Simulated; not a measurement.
Results of a calculation; reference values are marked as such.
Ce+, configuration [Kr] 4d10 4f1 5s1 5p6 5d2 5f1 (not the ground configuration).

Code: a radial shooting solver on a logarithmic mesh with Libxc functionals. Model: scalar-relativistic Kohn-Sham, AM05, spin-polarised, spherical densities, finite nucleus; open shells are filled with parallel spins first (spin-orbit coupling, left out, can overturn this in heavy ions); Fermi nuclear charge, rms radius 4.8771 fm.

Energy parts (eV):
| part | energy |
|---|---|
| total | -240871.58 |
| kinetic | 255223.96 |
| electron-nucleus | -582923.03 |
| Hartree | 92338.12 |
| exchange-correlation | -5510.64 |

Orbitals (lengths in bohr, moments of r in powers of bohr; <r^-3> diverges for s and p1/2):
\begin{tabular}{lrrrr}
orbital & occ. & eigenvalue (eV) & <r^2> & <r^-3> \\ \hline
1s up & 1 & -40241.26 & 0.0008219 & - \\
1s down & 1 & -40241.16 & 0.0008219 & - \\
2s up & 1 & -6455.421 & 0.01308 & - \\
2s down & 1 & -6455.274 & 0.01308 & - \\
2p up & 3 & -5785.158 & 0.01042 & 7963 \\
2p down & 3 & -5785.028 & 0.01042 & 7963 \\
3s up & 1 & -1399.987 & 0.08891 & - \\
3s down & 1 & -1399.578 & 0.08888 & - \\
3p up & 3 & -1186.791 & 0.08889 & 1593 \\
3p down & 3 & -1186.377 & 0.08885 & 1594 \\
3d up & 5 & -883.3730 & 0.07589 & 218.5 \\
3d down & 5 & -883.0060 & 0.07584 & 218.6 \\
4s up & 1 & -293.6286 & 0.4586 & - \\
4s down & 1 & -292.5995 & 0.4582 & - \\
4p up & 3 & -223.9715 & 0.5180 & 345.0 \\
4p down & 3 & -222.9165 & 0.5171 & 345.2 \\
4d up & 5 & -123.6744 & 0.6418 & 38.87 \\
4d down & 5 & -122.5112 & 0.6387 & 38.98 \\
4f up & 1 & -18.3980 & 1.424 & 4.422 \\
4f down & 0 & -16.8332 & 1.393 & 4.515 \\
5s up & 1 & -53.0517 & 2.518 & - \\
5s down & 0 & -50.8313 & 2.520 & - \\
5p up & 3 & -35.2159 & 3.322 & 53.50 \\
5p down & 3 & -33.0128 & 3.344 & 53.22 \\
5d up & 2 & -13.1780 & 6.765 & 3.571 \\
5d down & 0 & -11.2933 & 7.327 & 3.321 \\
5f up & 1 & -2.6044 & 72.87 & 0.03459 \\
6s up & 0 & -11.2379 & 14.86 & - \\
6p up & 0 & -7.4947 & 23.83 & 7.242 \\
\end{tabular}

The highest occupied level is 5f up at -2.604 eV. The configuration is held as typed, so some empty levels lie below it. The spin density at the nucleus is 179.3 e/bohr^3 (1s 0.6, 2s -0.1, 3s -1.5, 4s 0.1, 5s 180.3). Summed over all electrons, <r^2> = 122.3 bohr^2, which gives a Langevin (diamagnetic) susceptibility term of -96.9 x 10^-6 cm^3/mol. The density falls to 0.001 e/bohr^3 at r = 4.18 bohr. Spin moment in Bohr magnetons: 5. The electron density at the nucleus is 3.964e+05 e/bohr^3 (large components only).

Cost: the calculation behind this took 0.29 s of wall time on one thread (processor not recorded).
